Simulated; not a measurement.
Reactions of `[NH2][GeH2][CH2][SiH3]`.

Gas-phase electronic energies from the program, PBE0-D4/def2-TZVP geometries. CBS: MP2 limit from def2 TZ/QZ plus the TZ coupled-cluster correction, frozen cores. This one scheme is used for every species. Functionals use def2-TZVPP. B3LYP here is the variant with VWN-RPA as its local correlation; programs differ in this. For As, Ge outer-core shells are correlated without core-valence functions, which leaves a few kJ/mol of doubt a bond. Scalar relativity is left out up to krypton. Each species was taken in one conformer, which may not be the lowest.

```tsv
reaction	B3LYP-D4 (kJ/mol)	B2PLYP (kJ/mol)	PBE-D4 (kJ/mol)	CCSD/CBS(def2) (kJ/mol)	CCSD(T)/CBS(def2) (kJ/mol)
`[NH2][GeH2][CH2][SiH3]` + `[SiH3][AsH2]` → `[SiH3]C[AsH][SiH3]` + `[NH2][GeH3]`	28	29	28	32	31
`[NH2][GeH2][CH2][SiH3]` + `FCS` → `[NH2][GeH2][S]CF` + `C[SiH3]`	-69	-68	-70	-61	-62
`[NH2][GeH2][CH2][SiH3]` + H–F → `[F][GeH2][CH2][SiH3]` + NH₃	-66	-68	-62	-59	-57
`[NH2][GeH2][CH2][SiH3]` → `C[SiH3]` + `[NH2][GeH]`	54	59	63	75	77
`[NH2][GeH2][CH2][SiH3]` + H₂O → `[NH2][GeH2][OH]` + `C[SiH3]`	-42	-48	-36	-35	-33
`[NH2][GeH2][CH2][SiH3]` → `C[N]([SiH3])[GeH3]`	17	21	27	24	25
`[NH2][GeH2][CH2][SiH3]` + NH₃ → `N[CH2][GeH2][NH2]` + SiH₄	94	93	95	99	101
`[NH2][GeH2][CH2][SiH3]` + H–F → `[NH2][GeH2][CH2]F` + SiH₄	101	103	106	119	122
`[NH2][GeH2][CH2][SiH3]` + `N[SiH](O)Cl` → `[NH2][GeH2][O][SiH](N)Cl` + `C[SiH3]`	-75	-73	-65	-67	-66
`[NH2][GeH2][CH2][SiH3]` → `[GeH2]` + `NC[SiH3]`	237	248	247	257	264
```

Largest T1 diagnostic: 0.015, for `[NH2][GeH]`.

Wall-clock times of runs on species here (2 to 13 atoms): PBE-D4/def2-TZVPP single point (21 runs), 0.2 to 18 s each on 2 to 4 threads, plus one NVIDIA H100 GPU for one of the runs; PBE0-D4/def2-TZVP vibrational analysis (15 runs), 0.8 s to 9.5 min each on 2 to 4 threads. They ran on various AMD EPYC, Arm Neoverse and Intel Xeon processors (where recorded). Some hosts and some GPUs were shared, and the program was a development build.
